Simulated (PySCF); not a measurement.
Here is a job for PySCF.
```python
from pyscf import gto, scf, dft, solvent

mol = gto.M(
    atom='''
C    -0.00000000   -0.00000000   -0.59337256
N     0.00000000    0.00000000    0.50860505
''',
    basis='cc-pvdz',
    charge=1,
    verbose=4,
)

mf = dft.RKS(mol)
mf.xc = 'm062x'
mf = mf.PCM()
mf.with_solvent.method = 'IEF-PCM'
mf.with_solvent.eps = 4.7113
mf.with_solvent.vdw_scale = 1.4
mf.kernel()
```

Task: What does this run give for the number of basis functions, HOMO-LUMO gap, HOMO energy, nuclear repulsion energy?

Result: 
The number of basis functions comes out as 28 and the HOMO-LUMO gap is 5.97 eV. The HOMO energy is -19.02 eV and the nuclear repulsion energy is 20.1687 Eh.
